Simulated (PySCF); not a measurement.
Isomers of C3H9ClOSi, one GFN2-xTB conformer each. Single-point energies are computed at PBE0/pcSseg-1 (PySCF, gas phase, no added dispersion term), electronic only.

Problem. Rank them by PBE0/pcSseg-1 energy, lowest first (kcal/mol).
A. `[CH3:1][CH2:2][C@@H:3]([Cl:4])[SiH2:5][OH:6]` with C1–C2–C3–Cl4 65°, C2–C3–Si5–O6 -177°, C3–Si5–O6–H 46°
B. `[CH3:1][CH:2]([CH3:3])[O:4][SiH2:5][Cl:6]` with C1–C2–O4–Si5 -141°, C2–O4–Si5–Cl6 180°
C. `[CH3:1][O:2][C@@H:3]([CH3:4])[SiH2:5][Cl:6]` with C1–O2–C3–C4 71°, O2–C3–Si5–Cl6 179°

Solution. B (0.0), A (22.7), C (33.2).

As drawn, the lowest has an Si–O bond, which the highest lacks; the highest has an Si–C bond, which the lowest lacks. GFN2-xTB itself gives, in the same order: 0.0, 35.7, 47.0. Both levels put the same isomer lowest; measured from each level's own lowest isomer, the values differ by up to 13.8 kcal/mol (CO[C@@H](C)[SiH2]Cl: 47.0 against 33.2).

Problem. Which frontier levels, dipoles and rotational constants go with these structures?

Solution. 
```tsv
SMILES	HOMO (eV, PBE0/pcSseg-1)	LUMO (eV)	dipole (D)	A, B, C (MHz)
CC(C)O[SiH2]Cl	-8.28	0.38	2.67	5046, 1043, 985.5
CC[C@@H](Cl)[SiH2]O	-7.93	0.35	1.29	3468, 1426, 1084
CO[C@@H](C)[SiH2]Cl	-7.57	0.62	2.14	5305, 1085, 961.6
```

Cost: 3 timed runs behind this (PBE0/pcSseg-1 NMR shielding; inputs of 15 atoms) took 20 to 55 s of wall time each, on one thread of Arm Neoverse V1 (where recorded). Some hosts were shared with other jobs.
